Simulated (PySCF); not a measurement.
Order these species by their calculated properties.

Species are written as SMILES; each is one conformer at its optimised geometry, gas phase, non-relativistic unless stated. Electronic properties by PySCF.

Dipoles, sizes and rotational constants follow the conformer. The torsions of the flexible species, by atom-mapped SMILES:
- `[CH3:1][CH2:2][Si@H:3]([CH3:4])[O:5][SiH3:6]`: C1–C2–Si3–C4 177°, C2–Si3–O5–Si6 -21°
- `[CH3:1][CH2:2][C+:3]([CH2:4][F:5])[CH2:6][F:7]`: C1–C2–C3–C4 0°, C2–C3–C4–F5 180°, C2–C3–C6–F7 0°
- `[CH3:1][C@@:2]1([O:3][CH:4]([F:5])[F:6])[CH2:7][O:8]1`: C1–C2–O3–C4 -88°, C2–O3–C4–F5 -157°
- `[F:1][SiH:2][S:3][SiH2:4][F:5]`: F1–Si2–S3–Si4 -53°, Si2–S3–Si4–F5 -57°
- `[F:1][CH2:2][O:3][C-:4]1[N:5][CH:6]=[CH:7][S:8]1`: F1–C2–O3–C4 173°, C2–O3–C4–N5 -58°

The conformers of `F[C@@H]1COCO[C@@H]1F` aren't listed.

Task: Rank by lowest singlet excitation, highest first (TDDFT PBE0/def2-SVPD at GFN2-xTB geometries).
A. `C=C1C=C1C`
B. `C1[C@@H](F)[C@@H](F)OCO1`
C. `CC[Si@H](C)O[SiH3]`
D. `CC=C1C=C1`

Result: B (7.66 eV), C (6.91 eV), A (4.57 eV), D (4.06 eV).

Task: Rank by HOMO energy, highest first (PBE0/def2-SVPD at GFN2-xTB geometries).
A. `CC[C+](CF)CF`
B. `CC[Si@H](C)O[SiH3]`
C. `C=C1C=C1C`
D. `[C@H]1(F)[C@H](OCOC1)F`

Result: C (-5.86 eV), B (-7.86 eV), D (-8.29 eV), A (-15.27 eV).

Task: Give the two extremes of that set in hartree.

Result: `CC[C+](CF)CF`: -0.561 Eh; `C=C1C=C1C`: -0.215 Eh.

Task: Rank by lowest triplet excitation (Tamm–Dancoff), lowest first (TDA PBE0/def2-SVPD at GFN2-xTB geometries).
A. `CC[Si@H](C)O[SiH3]`
B. `C1O[C@@H]([C@@H](CO1)F)F`
C. `C=C1C=C1C`
D. `CC=C1C=C1`
E. `CC[C+](CF)CF`

Result: D (3.05 eV), C (3.45 eV), E (4.31 eV), A (6.69 eV), B (7.48 eV).

Task: Rank by electronic spatial extent ⟨r²⟩ about the centre of nuclear charge, highest first (PBE0/def2-SVPD at GFN2-xTB geometries).
A. `C=C1C=C1C`
B. `CC[Si@H](C)O[SiH3]`
C. `CC[C+](CF)CF`
D. `CC=C1C=C1`

Result: B (1196 bohr²), C (896 bohr²), D (455 bohr²), A (444 bohr²).

Task: Give the two extremes of that set in Å².

Result: `C=C1C=C1C`: 124 Å²; `CC[Si@H](C)O[SiH3]`: 335 Å².

Task: Rank by smallest rotational constant, lowest first (GFN2-xTB).
A. `C(F)O[C-]1SC=C[N]1` [radical]
B. `[CH2+][CH]C#CC` [radical]
C. `c1ccc(C)pc1F`
D. `F[SiH]S[SiH2]F` [radical]
E. `C=C1C=C1C`
F. `CC=C1C=C1`
G. `C[C@@]1(OC(F)F)CO1`

Result: A (0.956 GHz), C (1.027 GHz), G (1.211 GHz), D (1.340 GHz), B (2.089 GHz), F (2.841 GHz), E (2.982 GHz).

Task: Give the two extremes of that set in cm⁻¹.

Result: `FCO[C-]1[N]C=CS1` [charge -1 and doublet state]: 0.0319 cm⁻¹; `C=C1C=C1C`: 0.0995 cm⁻¹.

Task: Rank by HOMO–LUMO gap, highest first (PBE0/def2-SVPD at GFN2-xTB geometries).
A. `CC[C+](CF)CF`
B. `CC=C1C=C1`
C. `F[C@@H]1COCO[C@@H]1F`
D. `C=C1C=C1C`
E. `CC[Si@H](C)O[SiH3]`

Result: C (8.87 eV), E (8.06 eV), A (6.21 eV), D (5.68 eV), B (5.23 eV).

Run times: 10 timed runs behind this (inputs of 8 to 18 atoms) took 9.4 to 68 s of wall time each (median 34 s), on one thread of various Arm Neoverse and Intel Xeon processors (where recorded). Some hosts were shared, so the times are rough.
